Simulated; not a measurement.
Correlation energies from several functionals, in hartree. Species: Mg [Ne] 3s2; Sc3+ [Ar]; No [Rn] 5f14 7s2. All-electron calculation, non-relativistic Kohn-Sham, r2SCAN, spin-polarised, spherical densities, point nucleus; meta-GGA in the generalised Kohn-Sham scheme. Program: a radial shooting solver on a logarithmic mesh with Libxc functionals. Every spin shell is full or empty, so the densities are truly spherical. Functionals are evaluated on that one density, not self-consistently.

| functional | Mg | Sc3+ | No |
|---|---|---|---|
| PW92 | -0.88776 | -1.5510 | -10.973 |
| VWN5 | -0.89188 | -1.5583 | -11.016 |
| PZ | -0.88516 | -1.5480 | -10.987 |
| Wigner | -0.60467 | -0.95273 | -5.5273 |
| Chachiyo | -0.87063 | -1.5252 | -10.863 |
| PBE | -0.41023 | -0.75501 | -6.6177 |
| PW91 | -0.44964 | -0.82968 | -7.0750 |
| TPSS | -0.41466 | -0.75943 | -6.6150 |
| B95 | -0.46950 | -0.90652 | -8.2702 |
| Tao-Mo | -0.36974 | -0.70091 | -6.4984 |

Cost: 3 timed runs behind this needed 0.18 to 0.52 s of wall time each, on one thread (processor not recorded).
